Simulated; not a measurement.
Relaxations of different proposals for one formula. ClH4O2Si2 (charge +1). Multiplicity 1 throughout.

Calculation: PBE0-D3(BJ)/def2-TZVP, restricted.

```
                      start  first stationary point            final structure  point group  ΔE (kcal/mol)
-  ------------------------  ----------------------  -------------------------  -----------  -------------
A   O[Si@]1(Cl)[OH+][SiH2]1                 minimum                 same bonds           C1            4.5
B  O[Si@@H]1[OH+][Si@@H]1Cl                 minimum                 same bonds           C1            5.3
C   [OH2+][Si@H]1O[Si@H]1Cl                 minimum                 same bonds           C1           20.1
D       O[Si](O)([SiH2+])Cl       very flat minimum  [H]/[O+]=[Si](\O)[SiH2]Cl           Cs            0.0
```

ΔE is the electronic energy of the final structure above the lowest one found. Bonds are judged by distance (1.2 times the sum of covalent radii, 1.32 for bridging hydrogen, 1.5 where pieces are held stiffly; atoms across a flat four-ring of two O, N, S or halogen bridges, and doubly bridged s-block atoms, are not joined). A few starts can't show that the lowest structure is among them. Each isomer stands in the conformation that its start led to.
